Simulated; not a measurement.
All-electron atom: H in 1s1. Method: Dirac Kohn-Sham, BLYP, spin-unpolarised, spherical densities, point nucleus; computed with a radial shooting solver on a logarithmic mesh with Libxc functionals.

Normalised radial functions P(r) = r R(r) (large component), r in bohr:

| r | 1s1/2 |
|---|---|
| 0.05441 | 0.1004 |
| 0.06862 | 0.1247 |
| 0.08654 | 0.1544 |
| 0.1091 | 0.1902 |
| 0.1376 | 0.2328 |
| 0.1736 | 0.2828 |
| 0.2189 | 0.3401 |
| 0.2761 | 0.4042 |
| 0.3482 | 0.4730 |
| 0.4391 | 0.5431 |
| 0.5537 | 0.6089 |
| 0.6983 | 0.6629 |
| 0.8806 | 0.6964 |
| 1.111 | 0.7001 |
| 1.401 | 0.6674 |
| 1.766 | 0.5965 |
| 2.228 | 0.4932 |
| 2.809 | 0.3708 |
| 3.543 | 0.2476 |
| 4.468 | 0.1424 |
| 5.634 | 0.0680 |

1s1/2: eigenvalue -6.531 eV, 0 radial nodes, <r> = 1.64 bohr, 90 % of the charge inside 2.97 bohr.

The run behind this took 0.04 s (wall time) on one thread (processor not recorded).
